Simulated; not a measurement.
Program: an electronic-structure code.

Input file:

```yaml
crystal:
  periodic: [false, false, false]
  atoms:
    - { symbol: F, position_ang: [-1.893258, -0.196293, 0.242903] }
    - { symbol: B, position_ang: [-0.73632, -0.46195, -0.316867] }
    - { symbol: As, position_ang: [0.778943, 0.909945, -0.216021] }
    - { symbol: H, position_ang: [-0.636908, -1.47793, -0.946323] }
    - { symbol: H, position_ang: [1.891054, -0.079977, 0.011317] }
    - { symbol: H, position_ang: [0.596489, 1.306206, 1.224982] }
basis:
  gaussian: { orbitals: def2-SVP }
hamiltonian:
  xc: hf
neb:
  order_check: false
  images: 5
  f_tol: 0.05
  max_iterations: 8
  final_atoms:
    - { symbol: F, position_ang: [-0.65583759, -1.62109427, -0.79174518] }
    - { symbol: B, position_ang: [-0.7764188, -0.41690491, -0.28425635] }
    - { symbol: As, position_ang: [0.83562732, 0.84370132, -0.263063] }
    - { symbol: H, position_ang: [-1.86395698, -0.06718134, 0.0778424] }
    - { symbol: H, position_ang: [1.8745496, -0.16254762, 0.15689865] }
    - { symbol: H, position_ang: [0.58603644, 1.42402783, 1.10431448] }
  initial_path:
    images:
      - { positions_ang: [[-1.893258, -0.196293, 0.242903], [-0.73632, -0.46195, -0.316867], [0.778943, 0.909945, -0.216021], [-0.636908, -1.47793, -0.946323], [1.891054, -0.079977, 0.011317], [0.596489, 1.306206, 1.224982]] }
      - { positions_ang: [[-1.48133273, -0.60488335, -0.18364754], [-0.74519218, -0.42785849, -0.30179066], [0.76761463, 0.94253312, -0.22778733], [-1.01128915, -1.0821857, -0.51337243], [1.85346785, -0.07533971, -0.00551416], [0.61673157, 1.24773513, 1.23210311]] }
      - { positions_ang: [[-1.06940745, -1.0134737, -0.61019808], [-0.75406436, -0.39376697, -0.28671432], [0.75628626, 0.97512123, -0.23955366], [-1.38567031, -0.68644141, -0.08042187], [1.81588171, -0.07070242, -0.02234531], [0.63697414, 1.18926426, 1.23922423]] }
      - { positions_ang: [[-0.65748218, -1.42206404, -1.03674862], [-0.76293654, -0.35967546, -0.27163797], [0.74495789, 1.00770935, -0.25131999], [-1.76005146, -0.29069711, 0.3525287], [1.77829556, -0.06606513, -0.03917647], [0.65721672, 1.13079339, 1.24634534]] }
      - { positions_ang: [[-0.65693398, -1.48840745, -0.9550808], [-0.76743062, -0.37875194, -0.2758441], [0.77518103, 0.95304, -0.25523432], [-1.79468663, -0.21619185, 0.2609666], [1.81038024, -0.09822596, 0.0261819], [0.63348996, 1.2285382, 1.19900172]] }
      - { positions_ang: [[-0.65638578, -1.55475086, -0.87341299], [-0.77192471, -0.39782843, -0.28005022], [0.80540418, 0.89837066, -0.25914866], [-1.8293218, -0.1416866, 0.1694045], [1.84246492, -0.13038679, 0.09154028], [0.6097632, 1.32628301, 1.1516581]] }
      - { positions_ang: [[-0.65583759, -1.62109427, -0.79174518], [-0.7764188, -0.41690491, -0.28425635], [0.83562732, 0.84370132, -0.263063], [-1.86395698, -0.06718134, 0.0778424], [1.8745496, -0.16254762, 0.15689865], [0.58603644, 1.42402783, 1.10431448]] }
  n_images: 5
```

Launched with:

```bash
$ dft run input.yaml --threads 1 --pin off --max-ram 2048MiB --backend cpu --events-out ev --progress --plain --runs-dir out
```

Task: What happens when this is run?

Result: The program refused the input.

```
Error: YAML parse error: error: line 35 column 3: unknown field `n_images`, expected one of images, spring, climbing, order_check, relax_end_points, f_tol, exx_force_gate, max_iterations, max_displacement, density_extrapolation, optimiser, initial_path, freeze_fraction, magnetization_jump, magnetization_bend, levels_near_fermi, parallel_images, constraints, final_atoms
  --> <input>:35:3
   |
33 |       - { positions_ang: [[-0.65638578, -1.55475086, -0.87341299], …
34 |       - { positions_ang: [[-0.65583759, -1.62109427, -0.79174518], …
35 |   n_images: 5
   |   ^ unknown field `n_images`, expected one of images, spring, climbing, order_check, relax_end_points, f_tol, exx_force_gate, max_iterations, max_displacement, density_extrapolation, optimiser, initial_path, freeze_fraction, magnetization_jump, magnetization_bend, levels_near_fermi, parallel_images, constraints, final_atoms
```

The run behind this (6 atoms in its input) lasted 0.08 s of wall time on one thread of Intel Xeon at 2.5 GHz (Skylake/Cascade Lake). The host was shared, so the time is rough. The program was a development build.
